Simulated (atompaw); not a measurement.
## Logarithmic derivatives: Nb (Z = 41), PAW (atompaw)

atompaw 4.2.0.5 input, output lines left out:

```
Nb 41
GGA-PBE scalarrelativistic loggrid 1500 logderivrange -2 5 176
5 5 4 0 0 0
5 0 0.5
5 1 0.5
4 2 4
0 0 0
c
c
c
c
v
c
c
c
v
c
v
2
3.00 2.90 2.50 2.00
y
0.05
n
y
4.2
n
y
5
n
custom polynom2 7 10 vanderbiltortho sinc
3 0 ultrasoft
3.00
3.00
3.00
3.00
3.00
2.50
```

The phase is arctan(r·u′/u) with u = r·R(r), unwrapped; energies in Ry, scanned from -2 to 5 Ry. A pole is an energy at which the radial function vanishes at the test radius. The pseudo phase is shifted by a multiple of π to meet the all-electron one at the reference energy, and phase errors are pseudo minus all-electron; the curves can meet again beyond the range given. Levels narrower than the energy grid can be missing from the lists of poles.

Q: For each channel, where are the poles, and over which energies does the pseudopotential scatter like the atom?

A:

| channel | radius (bohr) | reference energy (Ry) | poles, all-electron | poles, pseudo | unbroken range about the reference energy with phases within 0.05 rad | phase error 1 Ry above the reference energy (rad) |
| --- | --- | --- | --- | --- | --- | --- |
| s | 3.02 | -0.32 | 1.50 | 1.51 | below 3.8 | +0.001 |
| p | 3.02 | -0.11 | 2.48 | 2.39, 4.69 | below 4.6 | -0.024 |
| d | 3.02 | -0.27 | 0.07, 4.36 | 0.28, 4.50 | -0.3 to -0.1 | +0.188 |

Phases in the s channel:

| E (Ry) | all-electron | pseudo |
| --- | --- | --- |
| -2.00 | 1.278 | 1.277 |
| -1.52 | 1.206 | 1.206 |
| -1.04 | 1.060 | 1.059 |
| -0.56 | 0.616 | 0.616 |
| -0.08 | -0.675 | -0.675 |
| 0.40 | -1.276 | -1.276 |
| 0.88 | -1.460 | -1.460 |
| 1.36 | -1.551 | -1.550 |
| 1.84 | -1.613 | -1.611 |
| 2.32 | -1.667 | -1.665 |
| 2.80 | -1.725 | -1.724 |
| 3.28 | -1.806 | -1.812 |
| 3.76 | -1.955 | -1.998 |
| 4.24 | -2.381 | -2.766 |
| 4.72 | -3.664 | -4.167 |

Run time: the atompaw run behind this took 13 s of wall time on one thread (processor not recorded).
